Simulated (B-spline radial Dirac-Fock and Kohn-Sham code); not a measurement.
## Photoabsorption cross section of No by shell

System: neutral nobelium, [Rn] 5f14 7s2.

These are calculated numbers from a radial finite-basis atomic code; the model is a relativistic central-field model (Hartree-Slater potential of the initial state, Latter tail, multipole expansion of the photon field, Dirac-Fock thresholds).

Computed thresholds (eV): K 149203.9, L1 29234.9, L2 28260.1, L3 21854.3, M1 7688.0, M2 7242.5, M3 5715.8, M4 5034.4, M5 4748.8, N1 2107.0, N2 1898.9, N3 1477.4, N4 1152.6, N5 1078.6, N6 649.5, N7 629.2, O1 497.8, O2 409.6, O3 300.9, O4 171.0, O5 154.8, O6 10.21, O7 7.95, P1 72.35, P2 43.76, P3 26.48, Q1 5.47.

| photon energy (eV) | total (b) | K (%) | L (%) | M (%) | N (%) | O (%) | P (%) | Q (%) |
| --- | --- | --- | --- | --- | --- | --- | --- | --- |
| 21.22 | 3.872e+06 | – | – | – | – | 85.4 | – | 14.6 |
| 40.81 | 1.551e+07 | – | – | – | – | 63.4 | 36.1 | 0.5 |
| 60 | 2.183e+07 | – | – | – | – | 77.6 | 22.3 | 0.1 |
| 80 | 2.426e+07 | – | – | – | – | 90.1 | 9.9 | 0.1 |
| 100 | 2.311e+07 | – | – | – | – | 94.7 | 5.3 | 0.0 |
| 150 | 8.793e+06 | – | – | – | – | 95.2 | 4.7 | 0.1 |
| 200 | 3.584e+06 | – | – | – | – | 93.9 | 6.0 | 0.1 |
| 300 | 586300 | – | – | – | – | 82.4 | 17.3 | 0.4 |
| 400 | 908800 | – | – | – | – | 92.7 | 7.1 | 0.2 |
| 600 | 938600 | – | – | – | – | 96.0 | 3.9 | 0.1 |
| 800 | 4.185e+06 | – | – | – | 82.6 | 16.8 | 0.6 | 0.0 |
| 1000 | 3.295e+06 | – | – | – | 83.2 | 16.2 | 0.6 | 0.0 |
| 1253.6 | 2.637e+06 | – | – | – | 85.0 | 14.4 | 0.5 | 0.0 |
| 1486.9 | 2.039e+06 | – | – | – | 85.5 | 14.0 | 0.5 | 0.0 |
| 2000 | 1.121e+06 | – | – | – | 84.5 | 14.8 | 0.6 | 0.0 |
| 2984.4 | 475300 | – | – | – | 83.4 | 15.8 | 0.8 | 0.0 |
| 4000 | 242100 | – | – | – | 82.6 | 16.5 | 0.9 | 0.0 |
| 5414.7 | 366200 | – | – | 67.8 | 26.3 | 5.6 | 0.4 | 0.0 |
| 6000 | 330100 | – | – | 72.0 | 22.7 | 4.9 | 0.3 | 0.0 |
| 8047.8 | 173600 | – | – | 73.9 | 21.0 | 4.8 | 0.4 | 0.0 |
| 9251.7 | 122900 | – | – | 73.9 | 20.9 | 4.8 | 0.4 | 0.0 |
| 12000 | 63980 | – | – | 73.9 | 20.7 | 4.9 | 0.5 | 0.0 |
| 15000 | 36400 | – | – | 73.7 | 20.7 | 5.0 | 0.5 | 0.0 |
| 17479.3 | 24690 | – | – | 73.6 | 20.7 | 5.1 | 0.6 | 0.0 |
| 22162.9 | 30620 | – | 56.2 | 32.3 | 9.0 | 2.3 | 0.3 | 0.0 |
| 30000 | 22690 | – | 73.0 | 19.8 | 5.5 | 1.4 | 0.2 | 0.0 |
| 40000 | 11030 | – | 73.7 | 19.3 | 5.4 | 1.4 | 0.2 | 0.0 |
| 59318.2 | 3999 | – | 74.3 | 18.9 | 5.3 | 1.4 | 0.2 | 0.0 |
| 80000 | 1828 | – | 74.5 | 18.7 | 5.2 | 1.4 | 0.2 | 0.0 |
| 100000 | 1015 | – | 74.6 | 18.6 | 5.2 | 1.4 | 0.2 | 0.0 |
| 150000 | 1299 | 73.2 | 20.0 | 5.0 | 1.4 | 0.4 | 0.1 | 0.0 |
| 200000 | 637.2 | 74.3 | 19.2 | 4.7 | 1.3 | 0.4 | 0.1 | 0.0 |
